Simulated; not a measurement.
Values are calculated unless marked as measured or tabulated.
All-electron atom: Pu LXII in [Ar] 3d10 4s2 4p3. Level of theory: non-relativistic Kohn-Sham, LDA (Slater exchange, Perdew-Wang correlation), spin-unpolarised, spherical densities, point nucleus; relativity is left out, which matters for an element this heavy (a radial shooting solver on a logarithmic mesh with Libxc functionals).

Normalised radial functions P(r) = r R(r), r in bohr:

r,3p,3d
0.0008839,0.0063,0.0000
0.001298,0.0133,0.0001
0.00189,0.0275,0.0003
0.002775,0.0569,0.0010
0.004042,0.1137,0.0029
0.005934,0.2239,0.0087
0.008642,0.4168,0.0247
0.01269,0.7372,0.0691
0.01848,1.1697,0.1792
0.02713,1.5983,0.4380
0.03951,1.6376,0.9410
0.05801,0.7570,1.7517
0.08449,-1.0588,2.5853
0.1231,-2.6545,2.8184
0.1807,-2.4869,1.9878
0.2631,-1.0614,0.7698
0.3863,-0.1631,0.1192
0.5626,-0.0066,0.0053
0.826,0.0000,0.0000
1.203,0.0000,0.0000

3p: eigenvalue -7762.3 eV, 1 radial node at r = 0.0690 bohr, <r> = 0.155 bohr, 90 % of the charge inside 0.229 bohr. 3d: eigenvalue -7279.8 eV, 0 radial nodes, <r> = 0.134 bohr, 90 % of the charge inside 0.204 bohr.

Cost: the calculation behind this needed 0.08 s on one thread (processor not recorded).
